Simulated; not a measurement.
Input and output for Cu(CO)I (CuCIO).

```yaml
crystal:
  periodic: [false, false, false]
  atoms:
    - {symbol: Cu, position_ang: [-0.006377, 0.005571, -0.599363]}
    - {symbol: C, position_ang: [0.004083, -0.003573, 1.230078]}
    - {symbol: O, position_ang: [0.011953, -0.009817, 2.359177]}
    - {symbol: I, position_ang: [-0.009659, 0.007829, -2.989893]}
basis:
  gaussian: {orbitals: def2-TZVP}
hamiltonian: {xc: {name: SVWN5}, pseudopotentials: {relativity: none}}
scf: {lower_state_search: off}
```

```sh
$ dft run in.yaml --threads 4 --pin off --events-out ev --progress --plain --max-ram 3916MiB
```

Shortened log:

```
Functional definition: SVWN5
1151 factors; their error is unknown
mean field evaluation 1: about -55717.5737 eV, gradient 4.0e1 eV
mean field evaluation 2: about -55705.1835 eV, gradient 1.2e2 eV
mean field evaluation 4: about -55719.2086 eV, gradient 2.6e1 eV
mean field evaluation 8: about -55720.0715 eV, gradient 4.3e-1 eV
mean field evaluation 16: about -55720.0371 eV, gradient 1.6e-5 eV
mean field -55720.03714289 eV, -2047.6735966035 hartree, gradient 6.9e-6 eV, S^2 0.000000; 0 other end points of the search recorded, 0 dependent functions left out
reference -55720.03717883 eV, -2047.6735979245 hartree; 34, 34 occupied and 123, 123 virtual orbitals, 1151 factors
Total energy: -55720.03717883 eV, -2047.6735979245 hartree
Checks for a lower state left out: stability, starts, cluster_reference, orbital_swaps, neighbouring_geometries, increment
```

It took 0.75 s on 4 threads of AMD EPYC 7B13 on a shared host.

In the def2 sets I takes a core potential; there is no spin–orbit coupling.
